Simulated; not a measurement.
A set of 12 reactions (group exchange), with CCSD(T)/CBS values in kJ/mol:

```tsv
reaction	ΔE
`CNB(C)O` + `FC1CO1` → `CNBO` + `CC1(F)CO1`	8.9
`C[CH2][Zn][NH2]` + `CC(N)N` → `[NH2][Zn][NH2]` + `CCC(C)N`	-64.6
`[AlH2][SiH2][SiH2]Cl` + `C[SiH3]` → `[AlH2][SiH2]C[SiH3]` + `[SiH3]Cl`	25.4
`N#CO[SiH3]` + `C[SiH2]C` → `C[SiH](C)C#N` + `O[SiH3]`	-139.8
`NBCCN` + `OCF` → `NBCF` + `NCCO`	26.4
`FB(F)N[SiH3]` + `[SnH4]` → `F[B](F)[SnH3]` + `N[SiH3]`	123.1
`N#CC1C=CCC1` + `CC1CO1` → `N#CCC1CO1` + `C1=CCCC1`	10.9
`[SiH3][Se][GaH][Cl]` + `BCl` → `[SiH3][Se]BCl` + `[Cl][GaH2]`	40.3
`C=NC[TeH]` + `N[SiH2][AlH2]` → `N[SiH2][AlH][TeH]` + `C=NC`	-159.6
`COBBr` + `C=C(C)CO` → `COB(O)Br` + `C=C(C)C`	-211.1
`CCSS[SiH3]` + SiH₄ → `CC[SiH3]` + `[SiH3]SS`	-16.3
`[AlH2][SiH2][SiH2]Cl` + `N/C(O)=C\O` → `O/C=C(\O)[SiH2]Cl` + `N[SiH2][AlH2]`	-64.7
```

Gas-phase electronic energies from the program, PBE0-D4/def2-TZVP geometries. CCSD(T)/CBS is the MP2 limit (def2-TZVPP, def2-QZVPP) plus CCSD(T) − MP2 in def2-TZVPP, frozen cores. This one scheme is used for every species. Double bonds are as drawn, so ΔE can hold a change between cis and trans. DFT in def2-TZVPP. B3LYP here is the variant with VWN-RPA as its local correlation; programs differ in this. def2 core potentials past Kr. For Br, Ga, Se, Sn, Te outer-core shells are correlated without core-valence functions, which leaves a few kJ/mol of doubt a bond. Scalar relativity is left out up to krypton. Each species was taken in one conformer, which may not be the lowest. Close contacts that the SMILES don't draw, and that count in the energies: Cl···Al 2.53 Å in `[AlH2][SiH2][SiH2]Cl`.

Give the mean, mean absolute and largest difference (level minus CCSD(T)/CBS, kJ/mol) for: PBE-D4, r2SCAN-D4, B3LYP-D4, ωB97M-V, PBE, r2SCAN, PBE0, B3LYP, SCS-MP2/def2-TZVPP, CCSD/def2-TZVPP, CCSD(T)/def2-TZVPP, HF/def2-QZVPP, SCS-MP2/def2-QZVPP, HF/CBS(def2). (An estimate is asked.)

Computed: 
| level | mean | mean absolute | largest |
| --- | --- | --- | --- |
| PBE-D4 | 6.1 | 9.1 | 28.2 |
| r2SCAN-D4 | 2.7 | 5.2 | 16.4 |
| B3LYP-D4 | 3.3 | 3.8 | 17.0 |
| ωB97M-V | 1.1 | 2.9 | 7.3 |
| PBE | 5.2 | 9.2 | 25.4 |
| r2SCAN | 2.5 | 5.5 | 16.8 |
| PBE0 | 3.7 | 7.0 | 20.3 |
| B3LYP | 1.8 | 5.3 | 18.7 |
| SCS-MP2/def2-TZVPP | -0.2 | 2.8 | -9.4 |
| CCSD/def2-TZVPP | 0.5 | 2.4 | 7.6 |
| CCSD(T)/def2-TZVPP | 1.5 | 2.2 | 5.3 |
| HF/def2-QZVPP | -2.1 | 10.1 | -31.8 |
| SCS-MP2/def2-QZVPP | -1.4 | 2.7 | -13.3 |
| HF/CBS(def2) | -2.2 | 10.1 | -32.2 |

The largest T1 diagnostic in the set is 0.015, for `[NH2][Zn][NH2]` (customary mark 0.02).

CCSD(T)/CBS is a level of theory with its own doubt, and the functionals carry their triple-zeta basis error, so these figures describe this set and don't rank the functionals.

Wall times of runs on species here (4 to 16 atoms): PBE-D4/def2-TZVPP single point (46 runs), 0.5 to 12 s each on 2 to 4 threads, plus one NVIDIA H100 GPU for one of the runs; r2SCAN-D4/def2-TZVPP single point (46 runs), 1.1 to 15 s each on 2 to 4 threads, plus one NVIDIA H100 GPU for one of the runs; MP2/def2-QZVPP single point (35 runs), 4.3 to 70 s each on 2 to 4 threads, plus one NVIDIA H100 GPU for 2 of the runs; PBE0-D4/def2-TZVP vibrational analysis (38 runs), 3.1 s to 9.5 min each on 2 to 4 threads, plus one NVIDIA H100 GPU for 2 of the runs. They ran on various AMD EPYC, Arm Neoverse and Intel Xeon processors (where recorded). Some hosts and some GPUs were shared with other jobs. The program was a development build.
